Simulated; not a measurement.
```yaml
crystal:
  periodic: [false, false, false]
  atoms:
    - {symbol: O, position_ang: [-0.061425, -2.226889, 1.868480]}
    - {symbol: S, position_ang: [-0.041148, -1.818841, 0.442493]}
    - {symbol: O, position_ang: [-0.053130, -2.836528, -0.636638]}
    - {symbol: C, position_ang: [-1.432124, -0.775642, 0.183746]}
    - {symbol: C, position_ang: [-1.928247, -0.566364, -1.131603]}
    - {symbol: C, position_ang: [-2.891496, 0.407857, -1.361434]}
    - {symbol: C, position_ang: [-3.387323, 1.204960, -0.306920]}
    - {symbol: C, position_ang: [-2.893372, 0.990241, 0.998370]}
    - {symbol: C, position_ang: [-1.930278, 0.021337, 1.249850]}
    - {symbol: C, position_ang: [1.395720, -0.833774, 0.207802]}
    - {symbol: C, position_ang: [1.913923, -0.065263, 1.285270]}
    - {symbol: C, position_ang: [2.920231, 0.863586, 1.052112]}
    - {symbol: C, position_ang: [3.438676, 1.065498, -0.245447]}
    - {symbol: C, position_ang: [2.922536, 0.296667, -1.311453]}
    - {symbol: C, position_ang: [1.916391, -0.637417, -1.099966]}
    - {symbol: H, position_ang: [-1.553937, -1.201350, -1.939493]}
    - {symbol: H, position_ang: [-3.279683, 0.548619, -2.377310]}
    - {symbol: H, position_ang: [-4.147737, 1.969040, -0.496206]}
    - {symbol: H, position_ang: [-3.282990, 1.587402, 1.831391]}
    - {symbol: H, position_ang: [-1.557520, -0.164425, 2.261165]}
    - {symbol: H, position_ang: [1.521222, -0.241736, 2.290578]}
    - {symbol: H, position_ang: [3.324557, 1.438409, 1.893896]}
    - {symbol: H, position_ang: [4.232928, 1.797950, -0.420245]}
    - {symbol: H, position_ang: [3.328651, 0.427393, -2.321558]}
    - {symbol: H, position_ang: [1.525577, -1.250707, -1.916879]}
basis:
  gaussian: {orbitals: def2-TZVP, initial_orbitals: start.molden}
total_charge: -1
magnetization: {spin_polarized: true, initial_magnetization: 1}
hamiltonian: {xc: pbe0, dispersion: d4}
scf: {omitted_lower_state_checks: [starts]}
output: {orbitals: {seedname: orbitals}}
```

The file start.molden holds the orbitals of an earlier run on this structure, at another level or in another basis.

```sh
$ dft run in.yaml --threads 4 --pin off --events-out ev --progress --plain --max-ram 6963MiB
```

Does this run fit into the memory that it is given?

No. It has 531 basis functions, and the program plans for 9 GiB where 7 GiB are given.

The PBE0-D4/def2-TZVP single point behind this (25 atoms in its input) lasted 18 s of wall time on 4 threads of Arm Neoverse V1. The host was shared, so the time is rough. The program was a development build.
